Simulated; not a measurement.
Reactions of BrGaH2S2 (`[SH][Ga]([SH])[Br]`).

Computed with an electronic-structure code on PBE0-D4/def2-TZVP structures; ΔE is electronic, products minus reactants. CCSD(T)/CBS is the MP2 limit (def2-TZVPP, def2-QZVPP) plus CCSD(T) − MP2 in def2-TZVPP, frozen cores. This one scheme is used for every species, atoms too. DFT in def2-TZVPP. No spin–orbit coupling; open shells (•) take unrestricted orbitals. Spin–orbit coupling would lower the free atoms: a little for S; clearly for Br, Ga. Bonds to Br, Ga are less sure, by a few kJ/mol each and by 10 to 20 or more in all where they break to atoms, as the def2 sets lack core-valence functions. Scalar relativity is left out up to krypton. One conformer a species, not always the lowest.

| reaction | CCSD(T)/CBS(def2) (eV) |
| --- | --- |
| `[SH][Ga]([SH])[Br]` + H₂S → `[SH][Ga]([SH])[SH]` + HBr | 0.42 |
| `[SH][Ga]([SH])[Br]` + H₂O → `[OH][Ga]([SH])[SH]` + HBr | 0.81 |
| `[SH][Ga]([SH])[Br]` + CH₃OH → `C[O][Ga]([SH])[SH]` + HBr | ? |
| `[SH][Ga]([SH])[Br]` → Br• + Ga• + 2 H• + 2 S• | 17.32 |
| `[SH][Ga]([SH])[Br]` → `[SH][Ga][Br]`• + `[SH]`• | ? |
| `[SH][Ga]([SH])[Br]` + H–F → `[F][Ga]([SH])[SH]` + HBr | 0.53 |
| `[SH][Ga]([SH])[Br]` → Br• + `[SH][Ga][SH]`• | 4.21 |
| `[SH][Ga]([SH])[Br]` + CH₄ → `[CH3][Ga]([SH])[Br]` + H₂S | 0.95 |
| `[SH][Ga]([SH])[Br]` + H₂ → `[SH][GaH][SH]` + HBr | 1.14 |
| `[SH][Ga]([SH])[Br]` + NH₃ → `[NH2][Ga]([SH])[SH]` + HBr | ? |

Task: Fill in the missing values. (An estimate is asked.)

Result: the program gave: `[SH][Ga]([SH])[Br]` + CH₃OH → `C[O][Ga]([SH])[SH]` + HBr: +0.78 eV; `[SH][Ga]([SH])[Br]` → `[SH][Ga][Br]`• + `[SH]`•: +3.81 eV; `[SH][Ga]([SH])[Br]` + NH₃ → `[NH2][Ga]([SH])[SH]` + HBr: +0.96 eV.

Largest T1 diagnostic: 0.015, for `[SH][Ga][SH]`•.

Wall times of runs on species here (2 to 10 atoms): PBE0-D4/def2-TZVPP single point (19 runs), 0.05 to 7 s each; PBE0-D4/def2-TZVP vibrational analysis (16 runs), 0.15 s to 2.8 min each. They ran on 2 to 4 threads of various AMD EPYC, Arm Neoverse and Intel Xeon processors (where recorded). Some hosts were shared, and the program was a development build.
